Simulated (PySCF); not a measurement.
`C=Cc1ncc(C)cp1`: 4 charge schemes on one density

C7H8NP.
Structure used (GFN2-xTB), in Å, numbered top down from 1:
```xyz
17
C7H8NP angstrom
C      3.6219   -0.6118   -0.4625
C      2.7145    0.2073    0.0565
C      1.2730    0.0554   -0.0893
N      0.5546    0.9854    0.5115
C     -0.7597    1.0170    0.4950
C     -1.5967    0.1017   -0.1403
C     -3.0841    0.2691   -0.0806
C     -1.0566   -0.9651   -0.8392
P      0.6308   -1.3058   -1.0199
H      4.6774   -0.4522   -0.3236
H      3.3359   -1.4733   -1.0467
H      3.0088    1.0687    0.6411
H     -1.1946    1.8488    1.0389
H     -3.4711    0.5242   -1.0671
H     -3.5608   -0.6589    0.2314
H     -3.3602    1.0584    0.6143
H     -1.7400   -1.6569   -1.3210
```

Density: PBE0/pcSseg-1 (PySCF); schemes: Mulliken, IAO, Hirshfeld and ESP-fitted. Geometry: GFN2-xTB, one conformer, isolated molecule. GFN2-xTB frequencies show an imaginary mode (32i cm⁻¹), so this geometry is no minimum at that level.

Problem. Which atoms carry the highest charge in the Mulliken, IAO, Hirshfeld and ESP-fitted schemes?

Solution. The schemes don't all agree: Mulliken P9 (+0.478); IAO P9 (+0.322); Hirshfeld P9 (+0.095); ESP-fitted C3 (+0.650).

Problem. For which atoms does the sign change between the 4 schemes (beyond +0.03 e in one, beyond −0.03 e in another)?

Solution. C3 and P9. Atomic charges aren't observables, and each scheme defines them in its own way.

Problem. What partial charge does each atom carry?

Solution. In e:

| atom | environment | Mulliken | IAO | Hirshfeld | ESP-fitted |
| --- | --- | --- | --- | --- | --- |
| C1 | terminal =CH2 carbon | -0.137 | -0.301 | -0.092 | -0.346 |
| C2 | alkene CH carbon | -0.141 | -0.140 | -0.058 | -0.298 |
| C3 | substituted aromatic carbon | -0.155 | -0.076 | +0.005 | +0.650 |
| N4 | pyridine-type nitrogen | -0.403 | -0.262 | -0.147 | -0.692 |
| C5 | aromatic CH next to a ring nitrogen | +0.196 | -0.010 | +0.016 | +0.320 |
| C6 | substituted aromatic carbon | -0.357 | 0.000 | +0.007 | -0.037 |
| C7 | benzylic-type carbon | -0.128 | -0.426 | -0.113 | -0.569 |
| C8 | aromatic CH carbon | -0.320 | -0.356 | -0.098 | -0.060 |
| P9 | phosphorus bonded to 2 C | +0.478 | +0.322 | +0.095 | -0.246 |
| H10 | vinylic hydrogen | +0.125 | +0.160 | +0.053 | +0.182 |
| H11 | vinylic hydrogen | +0.137 | +0.150 | +0.037 | +0.163 |
| H12 | vinylic hydrogen | +0.108 | +0.163 | +0.046 | +0.174 |
| H13 | aromatic hydrogen | +0.088 | +0.151 | +0.049 | +0.077 |
| H14 | methyl hydrogen | +0.141 | +0.159 | +0.050 | +0.176 |
| H15 | methyl hydrogen | +0.135 | +0.156 | +0.050 | +0.176 |
| H16 | methyl hydrogen | +0.119 | +0.149 | +0.049 | +0.165 |
| H17 | aromatic hydrogen | +0.114 | +0.161 | +0.048 | +0.165 |

Mean size of the charges over all atoms: ESP-fitted 0.265 e, Mulliken 0.193 e, IAO 0.185 e, Hirshfeld 0.060 e. Each set sums to the total charge, 0, to within 0.001 e. The Hirshfeld scheme weights the molecular density at each point by an atom's share of the summed free-atom densities.

Problem. Sum the charges by element, for elements with more than one atom.

Solution. 
```json
{"element": "C", "atoms": "7", "Mulliken": "-1.042", "IAO": "-1.310", "Hirshfeld": "-0.332", "ESP-fitted": "-0.339"}
{"element": "H", "atoms": "8", "Mulliken": "+0.967", "IAO": "+1.250", "Hirshfeld": "+0.383", "ESP-fitted": "+1.278"}
```

Problem. How many electrons does the IAO scheme count on C5?

Solution. Z − q = 6 − (-0.010) = 6.010.

The run behind these numbers computed NMR shieldings as well. Time: 39 s; peak memory 0.88 GiB. Hardware: one thread of an Arm Neoverse V1, shared host with 32 logical CPUs at a one-minute load of 17.
